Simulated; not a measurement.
Reaction (formal exchange of groups at the Si–Si bond): `[AlH2][SiH2][SiH2]Cl` + `N/C(O)=C\O` → `O/C=C(\O)[SiH2]Cl` + `N[SiH2][AlH2]`

Gas-phase electronic energies from the program, PBE0-D4/def2-TZVP geometries. CCSD(T)/CBS adds triple-zeta CCSD(T) − MP2 to the extrapolated MP2 energy (def2 sets, frozen cores). Double bonds are as drawn, so ΔE can hold a change between cis and trans. DFT in def2-TZVPP. Each species was taken in one conformer, which may not be the lowest. Close contacts that the SMILES don't draw, and that count in the energies: Cl···Al 2.53 Å in `[AlH2][SiH2][SiH2]Cl`.

```json
{"species": "`[AlH2][SiH2][SiH2]Cl`", "PBE0 energy (Eh)": "-1284.78121"}
{"species": "`N/C(O)=C\\O`", "PBE0 energy (Eh)": "-284.19953"}
{"species": "`O/C=C(\\O)[SiH2]Cl`", "PBE0 energy (Eh)": "-978.98467"}
{"species": "`N[SiH2][AlH2]`", "PBE0 energy (Eh)": "-590.01302"}
```

Question: Work out ΔE.

Answer: ΔE = (-978.98467) + (-590.01302) − (-1284.78121) − (-284.19953) = -0.01695 Eh = -44.5 kJ/mol. CCSD(T)/CBS gives -64.7 kJ/mol.

Largest T1 diagnostic among the species: 0.012.

In def2-TZVPP, CCSD(T) changes the Hartree–Fock value by +33.4 kJ/mol (the triples alone add +5.3 kJ/mol) and MP2 changes it by +24.4 kJ/mol. From PBE to PBE0 (25 % exact exchange), in def2-TZVPP and without D4, ΔE moves by −5.2 kJ/mol. The D4 term adds +4.9 kJ/mol with B3LYP and +2.4 kJ/mol with PBE0; it sums over pairs of atoms, weighted by their polarisabilities, and B3LYP, whose exchange is more repulsive, gets the larger term.

B3LYP here is the variant with VWN-RPA as its local correlation; programs differ in this.

Wall times of runs on species here (9 to 11 atoms): PBE0-D4/def2-TZVPP single point (4 runs), 2.2 to 5.5 s each; PBE0-D4/def2-TZVP relaxation (4 runs), 27 s to 2 min each; PBE0-D4/def2-TZVP vibrational analysis (3 runs), 69 s to 3.6 min each; CCSD(T)/def2-TZVPP single point (4 runs), 40 s to 6.7 min each. They ran on 2 to 4 threads of various AMD EPYC and Arm Neoverse processors. The hosts were shared, so the times are rough. The program was a development build.
